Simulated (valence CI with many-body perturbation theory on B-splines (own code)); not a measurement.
## E1 transitions of No⁹⁶⁺

Computed by configuration interaction combined with many-body perturbation theory (CI+MBPT): four valence electrons over a frozen Dirac-Fock core [He], radial functions for each j: 11 s, 11 p, 9 d, 7 f, 5 g, 2 h, 1 i, with the one-electron correlation potential Σ1 (screened to all orders), the two-electron term Σ2, the three-electron term Σ3, Breit, model QED; selected single and double excitations, second order for the rest (own B-spline code, finite nucleus).

No measured spectrum was set against this ion. As an estimate, large intervals hold to a few tenths of a per cent, small ones and those within an open d or f shell to about a per cent. Among the levels kept, up to 330 cm⁻¹ of a level comes from second order outside the variational space, and about a tenth of that is noise between levels of different J, which matters for small intervals.

Lines 1 to 50 of 300 in falling wavelength, among levels below 2375.7 Ry, chosen from the strongest by gf and those to the six lowest levels. Wavelengths and rates use the calculated energies. Electric multipoles are in the length gauge, E1 and E2 with the static RPA response of the core. Weak lines are less certain than strong ones. Lines between different terms over intervals too small for the method are left out, as are lines whose strength nearly cancels. The highest levels of a list are the least certain.

Levels are named by their leading jj configuration (3d3/2^4 stands for four electrons in 3d with j = 3/2), which in mixed levels can hold well under half, so a name can repeat and another be missing. Letters in brackets count levels of one name in rising energy.

| λ vac (nm) | Upper | Lower | A (s⁻¹) | log gf | Branch % |
| --- | --- | --- | --- | --- | --- |
| 22.01 | (2s^2 2p1/2 4p1/2) J=1 | (2s^2 2p1/2 4s) J=1 | 1.73e+09 | -1.42 | 0.0 |
| 19.68 | (2s 2p1/2^2 4p1/2) J=1 | (2s 2p1/2^2 4s) J=1 | 2.49e+09 | -1.36 | 0.0 |
| 14.77 | (2s^2 2p1/2 4p1/2) J=0 | (2s^2 2p1/2 4s) J=1 | 8.85e+09 | -1.54 | 0.0 |
| 11.89 | (2s 2p1/2 2p3/2 3p1/2) J=3 | (2s 2p1/2 2p3/2 3s) J=2 [b] | 2.11e+09 | -1.50 | 0.0 |
| 9.915 | (2p1/2^2 2p3/2 3p1/2) J=2 | (2p1/2^2 2p3/2 3s) J=1 | 3.82e+09 | -1.55 | 0.0 |
| 8.850 | (2p1/2^2 2p3/2 3p1/2) J=2 | (2p1/2^2 2p3/2 3s) J=2 | 5.62e+09 | -1.48 | 0.0 |
| 8.770 | (2p1/2^2 2p3/2 3p1/2) J=1 | (2p1/2^2 2p3/2 3s) J=2 | 9.40e+09 | -1.49 | 0.0 |
| 8.184 | (2s 2p1/2 2p3/2 3p1/2) J=3 | (2s 2p1/2 2p3/2 3s) J=3 | 6.21e+09 | -1.36 | 0.0 |
| 8.079 | (2s 2p1/2 2p3/2 3p1/2) J=1 [a] | (2s 2p1/2 2p3/2 3s) J=2 [a] | 1.14e+10 | -1.48 | 0.0 |
| 7.714 | (2s 2p1/2^2 3p1/2) J=1 | (2s 2p1/2^2 3s) J=1 | 1.15e+10 | -1.51 | 0.0 |
| 7.583 | (2s 2p1/2 2p3/2 3p1/2) J=2 [a] | (2s 2p1/2 2p3/2 3s) J=2 [a] | 7.64e+09 | -1.48 | 0.0 |
| 7.516 | (2s^2 2p3/2 3p1/2) J=2 | (2s^2 2p3/2 3s) J=1 | 8.81e+09 | -1.43 | 0.0 |
| 6.898 | (2s^2 2p3/2 3p1/2) J=2 | (2s^2 2p3/2 3s) J=2 | 1.13e+10 | -1.39 | 0.0 |
| 6.862 | (2s^2 2p3/2 3p1/2) J=1 | (2s^2 2p3/2 3s) J=2 | 1.91e+10 | -1.39 | 0.0 |
| 5.678 | (2s 2p1/2 2p3/2 3p1/2) J=1 [c] | (2s 2p1/2 2p3/2 3s) J=2 [c] | 2.23e+10 | -1.49 | 0.0 |
| 5.215 | (2s 2p1/2 2p3/2 3p1/2) J=2 [b] | (2s 2p1/2 2p3/2 3s) J=3 | 3.45e+10 | -1.15 | 0.0 |
| 3.086 | (2s 2p1/2 2p3/2^2) J=2 [a] | (2s^2 2p3/2^2) J=2 | 5.66e+09 | -2.39 | 0.0 |
| 2.788 | (2s 2p1/2 2p3/2^2) J=3 | (2s^2 2p3/2^2) J=2 | 2.57e+10 | -1.68 | 0.0 |
| 2.569 | (2s 2p1/2^2 3d5/2) J=3 | (2s^2 2p1/2 3d5/2) J=2 | 1.11e+11 | -1.12 | 0.0 |
| 2.431 | (2s 2p1/2^2 2p3/2) J=2 | (2s^2 2p1/2 2p3/2) J=2 | 3.38e+10 | -1.82 | 42.1 |
| 2.369 | (2s 2p1/2^2 2p3/2) J=2 | (2s^2 2p1/2 2p3/2) J=1 | 3.81e+10 | -1.80 | 47.3 |
| 2.246 | (2s 2p1/2^2 3d5/2) J=3 | (2s 2p1/2^2 3p3/2) J=2 | 6.03e+11 | -0.50 | 0.0 |
| 2.217 | (2s 2p1/2^2 3d5/2) J=2 | (2s 2p1/2^2 3p3/2) J=1 | 6.88e+11 | -0.60 | 0.0 |
| 2.214 | (2s^2 2p1/2 3d5/2) J=2 | (2s^2 2p1/2 3p3/2) J=1 | 7.26e+11 | -0.57 | 0.0 |
| 2.213 | (2s^2 2p1/2 3d5/2) J=3 | (2s^2 2p1/2 3p3/2) J=2 | 7.47e+11 | -0.42 | 0.0 |
| 2.205 | (2s^2 2p1/2 3d5/2) J=2 | (2s^2 2p1/2 3p3/2) J=2 | 1.02e+11 | -1.43 | 0.0 |
| 2.157 | (2s 2p1/2^2 3d5/2) J=2 | (2s 2p1/2^2 3p3/2) J=2 | 9.27e+10 | -1.49 | 0.0 |
| 2.052 | (2s 2p1/2 2p3/2^2) J=1 [a] | (2s^2 2p3/2^2) J=2 | 6.07e+10 | -1.94 | 0.0 |
| 2.050 | (2s 2p1/2 2p3/2^2) J=2 [b] | (2s^2 2p3/2^2) J=2 | 4.40e+10 | -1.86 | 0.0 |
| 2.023 | (2s 2p1/2 2p3/2^2) J=1 [b] | (2s^2 2p3/2^2) J=2 | 1.56e+09 | -3.54 | 0.0 |
| 1.921 | (2p1/2^2 2p3/2 3p1/2) J=2 | (2s 2p1/2 2p3/2 3p1/2) J=3 | 1.75e+11 | -1.31 | 0.0 |
| 1.904 | (2s 2p1/2^2 2p3/2) J=1 | (2s^2 2p1/2 2p3/2) J=2 | 1.20e+11 | -1.71 | 0.0 |
| 1.888 | (2p1/2^2 2p3/2 3s) J=2 | (2s 2p1/2 2p3/2 3s) J=3 | 1.31e+11 | -1.46 | 0.0 |
| 1.865 | (2s 2p1/2^2 2p3/2) J=1 | (2s^2 2p1/2 2p3/2) J=1 | 2.52e+10 | -2.40 | 0.0 |
| 1.737 | (2p1/2^2 2p3/2^2) J=2 | (2s 2p1/2 2p3/2^2) J=3 | 2.14e+11 | -1.32 | 0.0 |
| 1.443 | (2s^2 2p1/2 4d3/2) J=1 | (2s^2 2p1/2 4p1/2) J=0 | 6.05e+12 | -0.25 | 0.2 |
| 1.417 | (2s^2 2p1/2 4d3/2) J=2 | (2s^2 2p1/2 4p1/2) J=1 | 9.53e+12 | 0.16 | 1.2 |
| 1.398 | (2s^2 2p1/2 4d3/2) J=1 | (2s^2 2p1/2 4p1/2) J=1 | 3.38e+12 | -0.53 | 0.1 |
| 1.387 | (2s^2 2p1/2 4p3/2) J=1 | (2s^2 2p1/2 4s) J=1 | 3.89e+12 | -0.47 | 2.1 |
| 1.385 | (2s^2 2p1/2 4p3/2) J=2 | (2s^2 2p1/2 4s) J=1 | 1.15e+13 | 0.22 | 6.1 |
| 1.383 | (2s^2 2p1/2 4p3/2) J=1 | (2s^2 2p1/2 4s) J=0 | 7.82e+12 | -0.17 | 4.2 |
| 0.6012 | (2s^2 2p1/2 3d3/2) J=1 | (2s^2 2p1/2 3p1/2) J=0 | 1.89e+13 | -0.51 | 0.2 |
| 0.5875 | (2s 2p1/2^2 3d3/2) J=1 | (2s 2p1/2^2 3p1/2) J=0 | 2.09e+13 | -0.49 | 2.1 |
| 0.5860 | (2s 2p1/2^2 3d3/2) J=1 | (2s 2p1/2^2 3p1/2) J=1 | 1.07e+13 | -0.78 | 1.1 |
| 0.5851 | (2s 2p1/2^2 3d3/2) J=2 | (2s 2p1/2^2 3p1/2) J=1 | 3.12e+13 | -0.10 | 2.8 |
| 0.5849 | (2s 2p1/2^2 3p3/2) J=1 | (2s 2p1/2^2 3s) J=0 | 2.93e+13 | -0.35 | 2.1 |
| 0.5826 | (2s^2 2p1/2 3d3/2) J=2 | (2s^2 2p1/2 3p1/2) J=1 | 3.15e+13 | -0.10 | 3.1 |
| 0.5789 | (2s^2 2p3/2 3p3/2) J=1 | (2s^2 2p3/2 3s) J=1 | 3.78e+13 | -0.24 | 43.0 |
| 0.5755 | (2s^2 2p3/2 3p3/2) J=3 | (2s^2 2p3/2 3s) J=2 | 4.65e+13 | 0.21 | 51.3 |
| 0.5749 | (2s^2 2p1/2 3d3/2) J=1 | (2s^2 2p1/2 3p1/2) J=1 | 1.14e+13 | -0.77 | 0.1 |

Timing: the run behind this needed 3 min of wall time on one thread of Arm Neoverse V1. The host was shared, so the time is rough.
